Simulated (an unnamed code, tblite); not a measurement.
Cost and result up the ladder for RuCp(CO)2(CN) (C8H5NO2Ru) (17 atoms). Charge 0, multiplicity 1. Geometry: r2SCAN-D4/def2-SVP.

Cartesian coordinates in Å:
```
Ru 0.371 -0.091 0.517
C -0.409 1.293 -1.104
C -1.520 0.574 -0.572
C -1.322 -0.816 -0.815
C -0.075 -0.963 -1.525
C 0.484 0.333 -1.703
H -0.275 2.374 -1.080
H -2.351 1.009 -0.018
H -2.001 -1.620 -0.531
H 0.354 -1.901 -1.876
H 1.419 0.563 -2.213
C 1.962 0.739 1.020
O 2.949 1.267 1.290
C 0.846 -1.664 1.398
O 1.124 -2.657 1.909
C -0.487 0.572 2.189
N -1.070 0.988 3.115
```

The unnamed code on 4 threads of Intel Xeon on a shared host; xTB runs through tblite. Times are rough, summed over both states, and most runs start from the orbitals of an earlier one. No level here is sound enough to serve as a yardstick. The other state is a doublet.

In the def2 sets Ru takes a core potential; there is no spin–orbit coupling. The xTB rows come from tblite.

Raw xTB energies of ions are shifted by several eV.

| level | functions | wall time | vertical IE (eV) |
| --- | --- | --- | --- |
| GFN1-xTB | 63 | – | 14.54 |
| GFN2-xTB | 58 | – | 13.50 |
| PBE-D4/def2-TZVP (with forces) | 411 | 30 s | 8.76 |
| r2SCAN-D4/def2-TZVP | 411 | 43 s | 8.80 |
